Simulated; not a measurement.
Results of a calculation; reference values are marked as such.
Species: Sm IV. Configuration: [Kr] 4d10 4f5 5s2 5p5.75 5d0.25 (fractional occupations, a model configuration). Level of theory: Dirac Kohn-Sham, exchange-only PBE, spin-unpolarised, spherical densities, finite nucleus; open shells fill j = l - 1/2 first; Fermi nuclear charge, rms radius 5.0819 fm (a radial shooting solver on a logarithmic mesh with Libxc functionals).

Unscreened Slater integrals over Kohn-Sham orbitals (hartree). Large and small components are both included. Empty in this configuration: 4f7/2.

\begin{tabular}{lr}
integral & value \\ \hline
F0(5d3/2,5d3/2) & 0.40424 \\
F2(5d3/2,5d3/2) & 0.21270 \\
F0(5d3/2,4f5/2) & 0.51009 \\
F2(5d3/2,4f5/2) & 0.13782 \\
G1(5d3/2,4f5/2) & 0.070397 \\
G3(5d3/2,4f5/2) & 0.055959 \\
F0(5d3/2,5p3/2) & 0.46076 \\
F2(5d3/2,5p3/2) & 0.22741 \\
G1(5d3/2,5p3/2) & 0.27101 \\
G3(5d3/2,5p3/2) & 0.16765 \\
F0(5d3/2,5p1/2) & 0.46776 \\
G1(5d3/2,5p1/2) & 0.25628 \\
F0(5d3/2,4f7/2) & 0.50937 \\
F2(5d3/2,4f7/2) & 0.13912 \\
G3(5d3/2,4f7/2) & 0.057159 \\
G5(5d3/2,4f7/2) & 0.043228 \\
F0(4f5/2,4f5/2) & 1.0305 \\
F2(4f5/2,4f5/2) & 0.48339 \\
F4(4f5/2,4f5/2) & 0.30197 \\
F0(4f5/2,5p3/2) & 0.66544 \\
F2(4f5/2,5p3/2) & 0.23443 \\
G2(4f5/2,5p3/2) & 0.12484 \\
G4(4f5/2,5p3/2) & 0.096181 \\
F0(4f5/2,5p1/2) & 0.69390 \\
G2(4f5/2,5p1/2) & 0.14223 \\
F0(4f5/2,4f7/2) & 1.0248 \\
F2(4f5/2,4f7/2) & 0.48049 \\
F4(4f5/2,4f7/2) & 0.30010 \\
G2(4f5/2,4f7/2) & 0.47957 \\
G4(4f5/2,4f7/2) & 0.29956 \\
G6(4f5/2,4f7/2) & 0.21513 \\
F0(5p3/2,5p3/2) & 0.55790 \\
F2(5p3/2,5p3/2) & 0.30152 \\
F0(5p3/2,5p1/2) & 0.57205 \\
G2(5p3/2,5p1/2) & 0.30645 \\
F0(5p3/2,4f7/2) & 0.66393 \\
F2(5p3/2,4f7/2) & 0.23578 \\
G2(5p3/2,4f7/2) & 0.12711 \\
G4(5p3/2,4f7/2) & 0.097663 \\
F0(5p1/2,5p1/2) & 0.58774 \\
F0(5p1/2,4f7/2) & 0.69220 \\
G4(5p1/2,4f7/2) & 0.10987 \\
F0(4f7/2,4f7/2) & 1.0192 \\
F2(4f7/2,4f7/2) & 0.47767 \\
F4(4f7/2,4f7/2) & 0.29830 \\
F6(4f7/2,4f7/2) & 0.21420 \\
\end{tabular}

Run time: the calculation behind this took 0.13 s of wall time on one thread (processor not recorded).
